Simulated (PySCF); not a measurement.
Ground-state electric properties of a mixed set of molecules.

All values: PBE0/def2-SVPD (PySCF) at PBE0-D3(BJ)/def2-SVP geometries, gas phase, one conformer each. Core orbitals are frozen in the response; Δα² is half the sum of the squared differences of the principal polarisabilities. The calculation is non-relativistic, for bromine too.

Question: Rank by vertical ionisation energy (ΔSCF), lowest first.
A. `CCc1ccccc1`
B. `O=C(O)c1ccc(F)cc1`
C. `Brc1ccncc1`
D. `Cc1ccccc1C`
E. `C[C@H]1CC12C=CC=C2`

Answer: E (7.99 eV), D (8.56 eV), A (8.79 eV), B (9.52 eV), C (9.68 eV).

Question: Rank by HOMO energy, lowest first.
A. `Cc1ccccc1C`
B. `C[C@H]1[C@H]2C=C[C@@H]1C=C2`
C. `CCc1ccccc1`
D. `C=CCOC(C)=O`
E. `C[C@H]1CC12C=CC=C2`

Answer: D (-7.79 eV), C (-6.99 eV), A (-6.78 eV), B (-6.47 eV), E (-6.13 eV).

Question: Rank by mean static polarisability, lowest first.
A. `C[C@H]1CC12C=CC=C2`
B. `C=CCOC(C)=O`
C. `Cc1ccccc1C`
D. `C[C@H]1[C@H]2C=C[C@@H]1C=C2`
E. `O=C(O)c1ccc(F)cc1`

Answer: B (10.13 Å³), D (12.49 Å³), E (13.09 Å³), A (13.51 Å³), C (13.85 Å³).

All values together:

```tsv
SMILES	formula	μ (D)	HOMO (eV)	LUMO (eV)	α (Å³)	Δα (Å³)	electrons	α per electron (Å³)	ΔSCF removal energy (eV)
C[C@H]1[C@H]2C=C[C@@H]1C=C2	C8H10	0.17	-6.47	-0.39	12.49	1.28	58	0.215	–
O=C(O)c1ccc(F)cc1	C7H5FO2	1.48	-7.68	-1.62	13.09	9.15	72	0.182	9.52
CCc1ccccc1	C8H10	0.39	-6.99	-0.21	13.78	6.90	58	0.238	8.79
C=CCOC(C)=O	C5H8O2	1.71	-7.79	-0.19	10.13	3.17	54	0.188	9.71
Cc1ccccc1C	C8H10	0.68	-6.78	-0.07	13.85	7.57	58	0.239	8.56
C[C@H]1CC12C=CC=C2	C8H10	1.30	-6.13	-0.62	13.51	5.86	58	0.233	7.99
Brc1ccncc1	C5H4BrN	0.74	-7.77	-1.27	12.52	7.90	76	0.165	9.68
```

Conformers: `[O:1]=[C:2]([OH:3])[c:4]1[cH:5][cH:6][c:7]([F:8])[cH:9][cH:10]1` with O1–C2–O3–H 0°, O1–C2–C4–C5 1°; `[CH3:1][CH2:2][c:3]1[cH:4][cH:5][cH:6][cH:7][cH:8]1` with C1–C2–C3–C4 -89°; `[CH2:1]=[CH:2][CH2:3][O:4][C:5]([CH3:6])=[O:7]` with C1–C2–C3–O4 117°, C2–C3–O4–C5 -87°, C3–O4–C5–C6 177°.

A dash marks a removal energy that wasn't run or isn't settled.

By how much does the ΔSCF value exceed −ε(HOMO) over the species that have both?

By 1.77 to 1.91 eV, 1.85 eV on average, over 6 species.

Time and hardware: 7 timed runs behind this (TDDFT PBE0/def2-SVPD; inputs of 11 to 18 atoms) took 62 s to 9.4 min of wall time each (median 2.3 min), on one thread of Arm Neoverse V1 (where recorded). Some hosts were shared, so the times are rough.
